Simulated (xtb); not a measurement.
C₄H₆F₂O₂, singlet, at a GFN2-xTB geometry.

xtb was given this input:
```
$ xtb mol.xyz --gfn 1 --json

# file mol.xyz
14

C     -1.98524867     0.92501571     1.04731077
C     -1.20006666     1.45180380     0.12826779
O     -0.21647139     0.85538765    -0.62868302
C      0.15603679    -0.44442100    -0.42765436
F      0.88313980    -0.78118462    -1.51504011
F     -0.91014782    -1.29301426    -0.44033908
C      0.98330795    -0.67006602     0.84831123
O      2.08545721     0.18356411     0.89343668
H     -2.71162513     1.54904888     1.53284278
H     -1.97073075    -0.11090471     1.33325363
H     -1.25177725     2.49055991    -0.16406339
H      0.32242654    -0.52987052     1.71565441
H      1.36297848    -1.69400495     0.84097663
H      1.81573708     1.07735240     0.64430653
```

Task: What does this run give for the partial charges in atom order, HOMO-LUMO gap, total energy, dipole moment?

Result: 
```
Quantity                                                                                                                                                       Result
-----------------------------  --------------------------------------------------------------------------------------------------------------------------------------
partial charges in atom order  C1 -0.15, C2 0.23, O3 -0.41, C4 0.62, F5 -0.25, F6 -0.27, C7 0.18, O8 -0.55, H9 0.05, H10 0.05, H11 0.05, H12 0.03, H13 0.06, H14 0.35
HOMO-LUMO gap                                                                                                                                                 5.37 eV
total energy                                                                                                                                              -31.3567 Eh
dipole moment                                                                                                                                                  3.65 D
```
